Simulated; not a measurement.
Reactions of `C[SiH2][CH2][SbH2]`.

Computed with an electronic-structure code on PBE0-D4/def2-TZVP structures; ΔE is electronic, products minus reactants. CBS: MP2 limit from def2 TZ/QZ plus the TZ coupled-cluster correction, frozen cores. This one scheme is used for every species. DFT in def2-TZVPP. B3LYP here is the variant with VWN-RPA as its local correlation; programs differ in this. Elements past krypton have def2 core potentials. For Ga, Ge, Sb outer-core shells are correlated without core-valence functions, which leaves a few kJ/mol of doubt a bond. Scalar relativity is left out up to krypton. One conformer a species, not always the lowest.

```tsv
reaction	CCSD/CBS(def2) (kcal/mol)	B2PLYP (kcal/mol)	ωB97X-V (kcal/mol)	B3LYP-D4 (kcal/mol)
`C[SiH2][CH2][SbH2]` + `S[SiH2][GaH2]` → `C[SiH2]S[SiH2][GaH2]` + `[CH3][SbH2]`	-15.7	-15.3	-16.1	-16.3
`C[SiH2][CH2][SbH2]` + `[SiH3]N[SiH2]Cl` → `[SiH3][CH2][SbH2]` + `CN([SiH3])[SiH2]Cl`	19.5	18.9	18.3	18.2
`C[SiH2][CH2][SbH2]` + `N[SiH](O)F` → `N[SiH](F)[O][SbH2]` + `C[SiH2]C`	-6.9	-8.7	-8.7	-9.1
`C[SiH2][CH2][SbH2]` + `OB(O)S` → `C[SiH2]SB(O)O` + `[CH3][SbH2]`	-15.5	-16.4	-16.3	-16.1
`C[SiH2][CH2][SbH2]` + `C=N` → `C=NC[SiH2]C` + stibine	11.2	8.4	8.1	8.1
`C[SiH2][CH2][SbH2]` + `O[SiH2][O][GeH3]` → `CO[SiH2][O][GeH3]` + `[SiH3][CH2][SbH2]`	23.8	22.6	22.2	22.0
`C[SiH2][CH2][SbH2]` + `O[SiH2][SiH2]Cl` → `C[SiH2][SiH2]Cl` + `O[SiH2][CH2][SbH2]`	-3.7	-4.0	-3.9	-3.8
`C[SiH2][CH2][SbH2]` + `S[SiH2]Cl` → `C[SiH2]S[SiH2]Cl` + `[CH3][SbH2]`	-15.0	-15.7	-15.5	-15.6
`C[SiH2][CH2][SbH2]` + `[OH][GaH2]` → `C[SiH2][O][GaH2]` + `[CH3][SbH2]`	-24.8	-26.1	-24.6	-25.2
`C[SiH2][CH2][SbH2]` + `[SiH3][SiH2]CS` → `SC[SiH2][SbH2]` + `C[SiH2]C[SiH3]`	-14.5	-14.7	-14.3	-14.4
```

(1) Give the CCSD(T)/CBS values in the same order. (Estimate.)

Largest T1 diagnostic: 0.015, for `[OH][GaH2]`.

Results:

(1) The program gave: -16.3, 19.3, -6.5, -15.5, 11.5, 24.2, -3.6, -15.1, -23.8, -14.2 kcal/mol.

Wall times of runs on species here (4 to 14 atoms): PBE0-D4/def2-TZVPP single point (27 runs), 0.35 to 8.5 s each on 2 to 4 threads, plus one NVIDIA H100 GPU for 3 of the runs; PBE0-D4/def2-TZVP vibrational analysis (22 runs), 3.5 s to 7.8 min each on 2 to 4 threads, plus one NVIDIA H100 GPU for one of the runs. They ran on various AMD EPYC, Arm Neoverse and Intel Xeon processors (where recorded). Some hosts and some GPUs were shared, and the program was a development build.
